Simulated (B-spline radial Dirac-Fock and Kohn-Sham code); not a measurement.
# Electron momentum distribution of Pu⁵⁹⁺: Compton profiles

System: plutonium as Pu⁵⁹⁺, [Ar] 3d10 4s2 4p5.

Level of theory: the impulse approximation on Dirac-Fock densities; an atomic code on a B-spline grid. pz is in atomic units of momentum; subshell profiles are per electron, for a selection of subshells; open shells are spread over both j values by their weights.

| pz | J total | J 2p1/2 | J 3d3/2 | J 3d5/2 | J 4p3/2 |
| --- | --- | --- | --- | --- | --- |
| 3 | 1.100 | 0.0123 | 0.0230 | 0.0238 | 0.0603 |
| 4 | 1.026 | 0.0123 | 0.0230 | 0.0238 | 0.0544 |
| 5 | 0.9418 | 0.0123 | 0.0230 | 0.0237 | 0.0456 |
| 7 | 0.7756 | 0.0123 | 0.0228 | 0.0235 | 0.0255 |
| 10 | 0.5999 | 0.0122 | 0.0219 | 0.0224 | 0.00874 |
| 15 | 0.4152 | 0.0117 | 0.0176 | 0.0177 | 0.00653 |
| 20 | 0.2668 | 0.0107 | 0.0117 | 0.0113 | 0.00307 |
| 30 | 0.1170 | 0.00792 | 0.00362 | 0.00325 | 0.000527 |
| 40 | 0.05960 | 0.00510 | 0.000986 | 0.000823 | 0.000471 |
| 60 | 0.02046 | 0.00180 | 8.96e-05 | 6.47e-05 | 0.000154 |
| 100 | 0.004958 | 0.000260 | 2.41e-06 | 1.30e-06 | 1.17e-05 |

Task: What is the peak value J(0), and which subshell contributes most to it?

Result: J(0) = 1.203. The 4p3/2 subshell gives the largest part, 18 %.

Mean momentum ⟨p⟩ by subshell (a.u.): 1s1/2 116, 2s1/2 41.3, 2p1/2 53.4, 2p3/2 42.5, 3s1/2 20.9, 3p1/2 24.7, 3p3/2 21.5, 3d3/2 25.7, 3d5/2 24.7, 4s1/2 12.8, 4p1/2 14.4, 4p3/2 13.2.

Values without a named source are computed, but for edge energies of neutral atoms, which are taken from tables.
